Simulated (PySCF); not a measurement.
## C₆ coefficients of unlike pairs at PBE

Calculated with PySCF 2.14 from the dipole response of each species, C₆(A,B) = (3/π) ∫ α_A(iu) α_B(iu) du, in atomic units, from isotropic polarisabilities. For ions this is the dispersion term alone; charge-induced terms of lower order in 1/R come first.

```
species                configuration                                                                                   basis      relativity  α (bohr³)  C₆ (like pair)
 Ar(2+)            [Ne] 3s2 3p4 (3P)                                                           aug-cc-pCVQZ-DK (10s9p7d5f3g)   spin-free X2C      4.819           16.92
 Sc(3+)                    [Ar] (1S)                                                             aug-cc-pwCVTZ (10s9p7d4f3g)            none      2.161           5.729
     At  [Xe] 4f14 5d10 6s2 6p5 (2P)  aug-cc-pVTZ-PP with one added diffuse shell each of d, f type with ECP60MDF (6s5p5d3f)  core potential      41.96           514.1
 Bi(2+)  [Xe] 4f14 5d10 6s2 6p1 (2P)                                             aug-cc-pV5Z-PP with ECP60MDF (8s8p6d4f3g2h)  core potential      16.05           117.7
```

(1) Estimate C₆ for At with Sc(3+).

No spin-orbit coupling is included.

The other pairs:

```
          pair     C₆
Bi(2+), Ar(2+)  43.99
Sc(3+), Ar(2+)  9.552
    At, Ar(2+)  86.71
    Bi(2+), At  240.0
Bi(2+), Sc(3+)  24.23
```

Answers

(1) The integral gives 45.24. The combination rule 2 C_A C_B / (C_A α_B/α_A + C_B α_A/α_B) gives 42.78 and the geometric mean 54.27.
